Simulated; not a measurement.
Consider the hydrogenolysis of a C–C bond: `BCC(C)=S` + H₂ → `CC=S` + `BC`.

Computed with an electronic-structure code on PBE0-D4/def2-TZVP structures; ΔE is electronic, products minus reactants. CCSD(T)/CBS adds triple-zeta CCSD(T) − MP2 to the extrapolated MP2 energy (def2 sets, frozen cores). This one scheme is used for every species. Functionals use def2-TZVPP. One conformer a species, not always the lowest.

(1) Is it downhill or uphill in electronic energy at CCSD(T)/CBS, and by how much? (Best estimate.)

(2) What do these levels give: PBE-D4, PBE0-D4, SCS-MP2/def2-TZVPP, CCSD/def2-TZVPP, HF/def2-QZVPP, HF/CBS(def2)? (Best estimate.)

Largest T1 diagnostic among the species: 0.016.

Results:

(1) Computed: Downhill: ΔE = -36.7 kJ/mol.

(2) The program gave: PBE-D4 -32.9, PBE0-D4 -36.4, SCS-MP2/def2-TZVPP -39.1, CCSD/def2-TZVPP -45.3, HF/def2-QZVPP -63.6, HF/CBS(def2) -63.5 kJ/mol.

The D4 term adds +14.7 kJ/mol with B3LYP and +8.2 kJ/mol with PBE0; it sums over pairs of atoms, weighted by their polarisabilities, and B3LYP, whose exchange is more repulsive, gets the larger term. In def2-TZVPP, CCSD(T) changes the Hartree–Fock value by +24.4 kJ/mol (the triples alone add +5.9 kJ/mol) and MP2 changes it by +32.6 kJ/mol.

B3LYP here is the variant with VWN-RPA as its local correlation; programs differ in this.

Wall times of runs on species here (2 to 12 atoms): PBE0-D4/def2-TZVPP single point (4 runs), 0.05 to 3.5 s each; PBE0-D4/def2-TZVP vibrational analysis (3 runs), 0.15 to 38 s each. They ran on 2 to 4 threads of Arm Neoverse V1 (where recorded). Some hosts were shared with other jobs. The program was a development build.
